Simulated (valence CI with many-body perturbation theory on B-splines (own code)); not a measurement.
**Ds⁴⁵⁺: one-electron terms**

Method: relativistic CI+MBPT: five valence electrons over a frozen Dirac-Fock core [Kr] 4d10 4f14, radial functions for each j: 11 s, 11 p, 10 d, 8 f, 5 g, 2 h, with the one-electron correlation potential Σ1, the two-electron term Σ2, the three-electron term Σ3, Breit, model QED; selected CI, second order for the rest, scaled by the run's own slope (own B-spline code, finite nucleus).

The last digits are not significant, and no measured levels were compared; by estimate large intervals hold to a few tenths of a per cent, small ones and those within an open d or f shell to about a per cent. The list stops below the first excitations out of the core. The start configuration was taken from a lighter ion of the sequence.

These are the spectroscopic orbitals of the CI (the correlating ones are not listed), shaped by the core and the other valence electrons. h is the expectation value of the core's Dirac-Fock operator, without the valence repulsion; Σ1 is computed up to l = 3 at one energy for each symmetry, that of its lowest orbital but kept below the first core excitation, so for empty shells it is not the orbital's own correlation shift; Breit and QED include the response of the core.

| Orbital | h (hartree) | Σ1 (cm⁻¹) | Breit (cm⁻¹) | QED (cm⁻¹) | ⟨r⟩ (bohr) |
| --- | --- | --- | --- | --- | --- |
| 5s1/2 | -87.843 | -28262 | 23361 | 16854 | 0.4410 |
| 6s1/2 | -54.383 | -9916 | 10761 | 7908 | 0.7152 |
| 7s1/2 | -37.094 | -4815 | 5747 | 4324 | 1.056 |
| 8s1/2 | -26.94 | -2769 | 3494 | 2642 | 1.460 |
| 9s1/2 | -20.457 | -1755 | 2286 | 1734 | 1.928 |
| 10s1/2 | -16.064 | -1187 | 1579 | 1200 | 2.462 |
| 5p1/2 | -83.824 | -29102 | 35379 | 3584 | 0.4444 |
| 6p1/2 | -52.307 | -10232 | 16387 | 1681 | 0.7275 |
| 7p1/2 | -35.894 | -5055 | 8772 | 937 | 1.074 |
| 8p1/2 | -26.185 | -2933 | 5389 | 578 | 1.485 |
| 9p1/2 | -19.952 | -1870 | 3552 | 382 | 1.961 |
| 10p1/2 | -15.71 | -1271 | 2466 | 265 | 2.502 |
| 5p3/2 | -74.652 | -20098 | 14479 | 3613 | 0.5027 |
| 6p3/2 | -47.784 | -7910 | 7068 | 1784 | 0.7995 |
| 7p3/2 | -33.307 | -4112 | 4763 | 1022 | 1.160 |
| 8p3/2 | -24.563 | -2455 | 2984 | 642 | 1.585 |
| 9p3/2 | -18.868 | -1595 | 1994 | 430 | 2.076 |
| 10p3/2 | -14.949 | -1099 | 1399 | 302 | 2.631 |
| 5d3/2 | -68.565 | -18708 | 12358 | -489 | 0.5112 |
| 6d3/2 | -44.567 | -7766 | 6189 | -233 | 0.8225 |
| 7d3/2 | -31.407 | -4184 | 3618 | -132 | 1.196 |
| 8d3/2 | -23.348 | -2549 | 2301 | -82.5 | 1.634 |
| 9d3/2 | -18.045 | -1679 | 1554 | -55.1 | 2.138 |
| 5d5/2 | -66.97 | -16980 | 8238 | 139 | 0.5254 |
| 6d5/2 | -43.745 | -7183 | 4122 | 81.0 | 0.8393 |
| 7d5/2 | -30.924 | -3894 | 2475 | 50.7 | 1.216 |
| 8d5/2 | -23.039 | -2381 | 1571 | 33.6 | 1.657 |
| 9d5/2 | -17.834 | -1572 | 1061 | 23.3 | 2.164 |
| 5f5/2 | -59.595 | -15649 | 4580 | -652 | 0.5323 |
| 6f5/2 | -39.925 | -6866 | 2470 | -343 | 0.8633 |
| 7f5/2 | -28.672 | -3784 | 1474 | -205 | 1.257 |
| 8f5/2 | -21.597 | -2341 | 954 | -132 | 1.715 |
| 5f7/2 | -59.141 | -14848 | 2454 | -358 | 0.5378 |
| 6f7/2 | -39.68 | -6495 | 1258 | -187 | 0.8696 |
| 7f7/2 | -28.524 | -3573 | 745 | -111 | 1.264 |
| 8f7/2 | -21.5 | -2208 | 475 | -71.0 | 1.724 |
| 5g7/2 | -52.196 |  | 1322 | -186 | 0.5264 |
| 6g7/2 | -36.229 |  | 703 | -127 | 0.8751 |
| 7g7/2 | -26.512 |  | 399 | -84.0 | 1.286 |
| 5g9/2 | -52.114 |  | 209 | -96.5 | 0.5283 |
| 6g9/2 | -36.166 |  | 75.3 | -70.7 | 0.8776 |
| 7g9/2 | -26.468 |  | 32.4 | -47.2 | 1.289 |
| 6h9/2 | -34.741 |  |  |  | 0.8295 |
| 6h11/2 | -34.717 |  |  |  | 0.8304 |

Among the shells of the start configuration 5s2 5p3, Σ1 is largest in size for 5p1/2, where it is 0.16 % of h.

Lowest root of each symmetry, sizes in configuration state functions:

```tsv
J	Parity	Roots	Reference	Variational	Second order	Change by selected CI (cm⁻¹)	Change by second order (cm⁻¹)
1/2	even	2	67	31429	384802	-11899	-31
3/2	even	3	112	31997	882569	-12018	-52
5/2	even	3	126	31994	1243146	-12542	-120
1/2	odd	2	86	30826	535623	-10678	-20
3/2	odd	3	147	29453	892269	-10056	-16
5/2	odd	2	164	31992	1472962	-9414	-54
```

The run behind this took 2.3 min on one thread of Arm Neoverse V1. The host was shared with other jobs, which can slow a run.
